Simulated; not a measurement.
Question: Successive ionisation energies (eV) of one element, from differences of total energies of ions in their ground configurations, starting at charge 66: 7828.6, 8004.4, 8181.6, 8360.2, 8540.1, 8721.4, 9140.2, 9331.0, 9523.1, 9716.5, 10247.7, 10412.9, 10578.4, 10743.9, 12111.4, 12298.4, 12707.8, 12878.6, 26548, 26989, 27431, 27874. All-electron calculation, Dirac Kohn-Sham, PBE, spin-unpolarised, spherical densities, finite nucleus; open shells fill j = l - 1/2 first; Fermi nuclear charge, rms radius 5.8948 fm. Program: a radial shooting solver on a logarithmic mesh with Libxc functionals. Which element is it?

Answer: Plutonium (Z = 94). The first species listed is Pu66+ in [Ar] 3d10, the last Pu87+ in [He] 2s2 2p3.

Time and hardware: 23 timed runs behind this took 0.04 to 0.08 s of wall time each (median 0.06 s), on one thread (processor not recorded).
